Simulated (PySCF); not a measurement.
**Core levels of SMILES [Cl][Zr+2]12345678([Cl])(<-[cH]9[cH]->1[cH]->2[cH-]->3[cH]->49)<-[cH]1[cH]->5[cH]->6[cH-]->7[cH]->81, C₁₀H₁₀Cl₂Zr**

Cartesian coordinates in Å; atom numbers follow the order of the lines, from 1:
```xyz
23

Zr    0.6935   -0.0010    0.0007
C    -1.3179    0.1874    1.4485
C    -0.4038    1.1824    1.8665
C     0.7199    0.5284    2.4316
C     0.5088   -0.8623    2.3410
C    -0.7413   -1.0789    1.7125
H    -2.3348    0.3625    1.1199
H    -0.5869    2.2512    1.8844
H     1.5529    1.0140    2.9269
H     1.1477   -1.6301    2.7603
H    -1.2338   -2.0389    1.6054
C    -1.1721   -0.6185   -1.5287
C     0.0104   -1.1637   -2.0764
C     0.8483   -0.0903   -2.4641
C     0.1783    1.1178   -2.1633
C    -1.0651    0.7948   -1.5757
H    -2.0595   -1.1803   -1.2622
H     0.1989   -2.2137   -2.2669
H     1.7964   -0.1800   -2.9833
H     0.5172    2.1126   -2.4278
H    -1.8559    1.5016   -1.3529
Cl    2.2956    1.6909    0.0135
Cl    2.3034   -1.6857   -0.0100
```

Method: core levels at PBE0/x2c-SVPall-2c (x2c-SVPall-2c with s functions decontracted on Zr), isolated molecule, Gaussian nuclear model, structure from GFN2-xTB; PySCF 2.14 with density-fitted X2C routines. The geometry comes from tight binding, so the shape of the complex may be an artefact.

Spinor energies are not binding energies: they lack relaxation and carry the functional's self-interaction error, while the splittings of deep shells compare well with spectra.

List the spinor energies −ε of Zr1 between 25 eV and 9 keV with their spin–orbit splittings (2c X2C, spin–orbit coupling included (SNSO)).

## Answers


```csv
shell,−ε (eV),splitting (eV)
2s,2494.3,
2p1/2,2281.3,85.96
2p3/2,2195.4,
3s,416.4,
3p1/2,336.6,13.86
3p3/2,322.7,
3d3/2,182.38,2.45
3d5/2,179.93,
4s,57.84,
4p1/2,35.85,1.78
4p3/2,34.08,
```

The PySCF run behind this (23 atoms in its input) took 15 min of wall time on one thread of Arm Neoverse V2, with a peak memory of 2.6 GiB. The host was shared with other jobs.
